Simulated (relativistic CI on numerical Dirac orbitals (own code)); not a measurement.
One change at a time: Rn34+

Base calculation: Dirac-Coulomb-Breit CI, orbitals from a KLI potential per configuration, a model potential for QED, unscaled Slater integrals.

Configuration list (outside the closed core [Ar] 3d10): 4s2 4p6 4d10 4f6, 4s2 4p6 4d9 4f7, 4s2 4p6 4d10 4f5 5s, 4s2 4p6 4d10 4f5 5p, 4s2 4p6 4d10 4f4 5s2, 4s2 4p5 4d10 4f7, 4s2 4p6 4d10 4f4 5s 5p, 4s2 4p6 4d10 4f5 6p, 4p6 4d10 4f8. Levels of other configurations are missing.

Variants: (1) configuration mixing switched off. Shifts of the energy above 4s2 4p6 4d10 4f6 5D_0, in cm⁻¹, for the lowest level and the first level of each name with at least 55 % of one term (blank where a level changes its place among those of its configuration and J or its character, or is not in the variant):

| Level | Base | Δ(1) |
| --- | --- | --- |
| 4s2 4p6 4d10 4f6 5D_0 | 0.0 | 0.0 |
| 4s2 4p6 4d10 4f6 7F_2 | 67762.6 | -399.6 |
| 4s2 4p6 4d10 4f6 7F_3 | 86069.6 | -250.5 |
| 4s2 4p6 4d10 4f6 7F_4 | 98924.8 | -136.1 |
| 4s2 4p6 4d10 4f6 7F_0 | 103524.0 | -38.9 |
| 4s2 4p6 4d10 4f6 3O_11 | 242025.0 | -1471.8 |
| 4s2 4p6 4d10 4f6 3O_12 | 246792.5 | -1859.0 |

At this charge energies of transitions that change n are usually good to better than 1 %, and those within a shell (Δn = 0) to a few per cent. Terms inside the open d or f shell come out 10 to 20 % too wide with unscaled integrals.

Ionisation energy from the two ground configurations alone: base 1379.77 eV. The NIST ASD value (theoretical) is 1390 eV.

LS names give the leading component of a level, which can be under half, so a name can repeat, a term be missing and a line seem to break the LS rules.

Timing: two timed runs behind this took 13 s of wall time each, on one thread (processor not recorded).
